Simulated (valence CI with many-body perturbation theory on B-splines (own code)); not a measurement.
# Valence orbitals of Mt²⁷⁺

Calculated by valence CI with perturbative core correlation (CI+MBPT): four valence electrons over a frozen Dirac-Fock core [Xe] 4f14 5d10, radial functions for each j: 8 s, 8 p, 9 d, 9 f, 6 g, 3 h, 2 i, with the one-electron correlation potential Σ1 (screened to all orders), the two-electron term Σ2, the three-electron term Σ3, Breit, model QED; selected single and double excitations, second order for the rest, scaled by the run's own slope (own B-spline code, finite nucleus).

No measured spectrum was set against this ion. As an estimate, large intervals hold to a few tenths of a per cent, small ones and those within an open d or f shell to about a per cent. Core correlation moves these levels by up to 19000 cm⁻¹, and in measured spectra 5 to 20 % of such shifts remained as error; rates that hang on mixing are uncertain with them. The start configuration was taken from a lighter ion of the sequence.

These are the spectroscopic orbitals of the CI (the correlating ones are not listed), shaped by the core and the other valence electrons. h is the expectation value of the core's Dirac-Fock operator, without the valence repulsion; Σ1 is computed up to l = 3 at one energy for each symmetry, that of its lowest orbital but kept below the first core excitation, so for empty shells it is not the orbital's own correlation shift; Breit and QED include the response of the core.

| Orbital | h (hartree) | Σ1 (cm⁻¹) | Breit (cm⁻¹) | QED (cm⁻¹) | ⟨r⟩ (bohr) |
| --- | --- | --- | --- | --- | --- |
| 6s1/2 | -29.041 | -27046 | 6006 | 4898 | 0.8431 |
| 7s1/2 | -18.442 | -8956 | 3019 | 2429 | 1.323 |
| 8s1/2 | -12.814 | -4278 | 1649 | 1348 | 1.918 |
| 6p1/2 | -27.285 | -28060 | 9257 | 885 | 0.8691 |
| 7p1/2 | -17.518 | -9147 | 4587 | 436 | 1.371 |
| 8p1/2 | -12.271 | -4460 | 2538 | 250 | 1.977 |
| 6p3/2 | -24.558 | -22935 | 3491 | 910 | 0.9725 |
| 7p3/2 | -16.133 | -8212 | 1844 | 480 | 1.492 |
| 8p3/2 | -11.457 | -4124 | 1308 | 283 | 2.122 |
| 6d3/2 | -21.923 | -17505 | 2680 | -227 | 1.036 |
| 7d3/2 | -14.689 | -7148 | 1464 | -119 | 1.588 |
| 8d3/2 | -10.579 | -3829 | 892 | -70.9 | 2.246 |
| 6d5/2 | -21.461 | -15895 | 1616 | -54.6 | 1.061 |
| 7d5/2 | -14.441 | -6674 | 898 | -26.5 | 1.617 |
| 8d5/2 | -10.428 | -3617 | 572 | -15.3 | 2.280 |
| 5f5/2 | -29.581 | -24726 | 933 | -776 | 0.6342 |
| 6f5/2 | -18.256 | -11792 | 586 | -280 | 1.155 |
| 5f7/2 | -29.307 | -23446 | -460 | -563 | 0.6431 |
| 6f7/2 | -18.129 | -11640 | 28.2 | -195 | 1.164 |
| 5g7/2 | -22.075 |  | -1179 | -333 | 0.7107 |
| 5g9/2 | -22.045 |  | -1664 | -287 | 0.7138 |

Among the shells of the start configuration 5f2 6s2, Σ1 is largest in size for 6s1/2, where it is 0.42 % of h.

Lowest root of each symmetry, sizes in configuration state functions:

```tsv
J	Parity	Roots	Reference	Variational	Second order	Change by selected CI (cm⁻¹)	Change by second order (cm⁻¹)
0	even	3	27	11731	94022	-11033	-6
1	even	3	50	20857	171382	-7245	-10
2	even	7	89	29330	613195	-8632	-23
3	even	6	86	25992	656609	-7684	-57
4	even	8	96	28322	714553	-6850	-32
5	even	6	72	25472	656060	-5880	-44
6	even	4	60	28480	562301	-6279	-40
7	even	3	33	23359	289546	-6385	-23
8	even	3	22	23445	232609	-6491	-10
0	odd	2	9	10276	129568	-9642	-10
1	odd	5	26	28760	347803	-9043	-12
2	odd	7	36	30602	568085	-9735	-26
3	odd	6	38	30107	619141	-10593	-57
4	odd	6	37	30376	670114	-6894	-42
5	odd	6	32	30515	654660	-8281	-41
6	odd	5	22	29108	589602	-7107	-44
7	odd	4	13	29692	552033	-7655	-33
8	odd	2	6	25638	380002	-8336	-22
```

The run behind this took 7 min of wall time on one thread of Intel Xeon at 2.3 GHz. The host was shared with other jobs.
